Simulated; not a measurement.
Results of a calculation; reference values are marked as such.
The fermium ion Fm+, 99 electrons, occupied as [Rn] 5f10 6d2 7s1 (not the ground configuration).

Level of theory: scalar-relativistic Kohn-Sham, r2SCAN, spin-unpolarised, spherical densities, finite nucleus; meta-GGA in the generalised Kohn-Sham scheme; Fermi nuclear charge, rms radius 5.89 fm (estimated from 0.836 A^(1/3) + 0.57 fm) (a radial shooting solver on a logarithmic mesh with Libxc functionals).

Energy parts (eV):
part                       energy
total                  -944125.09
kinetic                1153653.54
electron-nucleus      -2428406.69
Hartree                 345583.75
exchange-correlation    -14955.69

Orbitals (lengths in bohr, moments of r in powers of bohr):
orbital  occ.  eigenvalue (eV)      <r>
1s          2        -142729.3  0.01200
2s          2        -27634.80  0.05031
2p          6        -22214.19  0.04811
3s          2        -7188.840   0.1301
3p          6        -5708.291   0.1363
3d         10        -4582.391   0.1247
4s          2        -1939.315   0.2793
4p          6        -1456.107   0.3043
4d         10        -1024.888   0.3147
4f         14        -589.5401   0.3047
5s          2        -460.2758   0.5683
5p          6        -306.0065   0.6432
5d         10        -157.5806   0.7401
6s          2         -76.0988    1.235
6p          6         -38.7828    1.543
5f         10         -21.2902    1.039
7s          1         -11.0205    3.270
6d          2          -8.7238    2.558

The highest occupied level is 6d at -8.724 eV. Summed over all electrons, <r^2> = 73.46 bohr^2, which gives a Langevin (diamagnetic) susceptibility term of -58.2 x 10^-6 cm^3/mol. The density falls to 0.001 e/bohr^3 at r = 4.58 bohr. The electron density at the nucleus is 1.368e+07 e/bohr^3 (large components only).

The calculation behind this needed 0.24 s of wall time on one thread (processor not recorded).
